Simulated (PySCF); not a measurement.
**A series of derivatives of CC1OCC(=O)[SiH2]1**

Parent skeleton `[CH3:1][CH:2]1[O:3][CH2:4][C:5](=[O:6])[SiH2:7]1`; one hydrogen on atom 1 is replaced by X. Hydrogens on one atom are averaged.

[PySCF 2.14: PBE0/pcSseg-1 with gauge-including orbitals; geometry: GFN2-xTB; single conformer; isolated molecule; non-relativistic]

Referencing at the same level of theory: 13C (186.93 ppm), 29Si (349.16 ppm), 1H (31.72 ppm) vs TMS; 17O (336.08 ppm) vs H2O.

Problem. Give δ (ppm) for X = CH2OH, CH2SiH3, OC2H5, OCH3, CONH2, allyl, CH2OCH3, CH2F, isopropenyl.

Solution. 
```
          X                         SMILES    C1    C2    O3    C4     C5     O6    Si7  H(C1)  H(C2)
      CH2OH        O=C1CO[C@H](CCO)[SiH2]1  37.7  72.7  42.2  83.0  263.9  844.9  -80.7   2.43   3.87
    CH2SiH3  O=C1CO[C@@H](CC[SiH3])[SiH2]1  30.9  79.2  57.5  79.9  258.3  863.4  -81.2   1.85   4.46
      OC2H5       CCOC[C@H]1OCC(=O)[SiH2]1  75.9  79.6  39.6  85.9  258.3  850.0  -74.1   4.02   4.71
       OCH3        COC[C@H]1OCC(=O)[SiH2]1  77.5  79.3  39.9  85.7  258.0  849.7  -74.5   3.91   4.65
      CONH2    NC(=O)C[C@H]1OCC(=O)[SiH2]1  40.6  71.1  39.4  82.6  266.1  836.4  -84.7   2.86   4.12
      allyl     C=CCC[C@@H]1OCC(=O)[SiH2]1  35.7  80.2  52.3  85.0  256.7  854.7  -77.8   2.18   4.14
    CH2OCH3      COCC[C@@H]1OCC(=O)[SiH2]1  37.8  78.7  50.6  85.2  257.0  853.9  -77.7   2.28   4.54
       CH2F       O=C1CO[C@@H](CCF)[SiH2]1  39.8  75.0  46.5  83.5  258.6  854.6  -71.1   2.43   3.96
isopropenyl    C=C(C)C[C@H]1OCC(=O)[SiH2]1  44.9  70.1  41.5  78.6  258.3  862.8  -79.2   2.33   4.80
```

Problem. Which position responds most, and to which substituents?

Solution. C1: from 30.9 ppm with CH2SiH3 to 77.5 ppm with OCH3.

Unscaled 17O shifts of doubly bonded oxygen tend to come out too high, by tens of ppm or more. Experimental scales use liquid or dissolved standards, which lie at an offset from isolated H2O (liquid H2O: subtract about 36 ppm).

Time and hardware: 9 timed runs behind this (PBE0/pcSseg-1 NMR shielding; inputs of 18 to 22 atoms) took 45 s to 1.9 min of wall time each (median 89 s), on one thread of Arm Neoverse N1 or Arm Neoverse V2. The hosts were shared, so the times are rough.
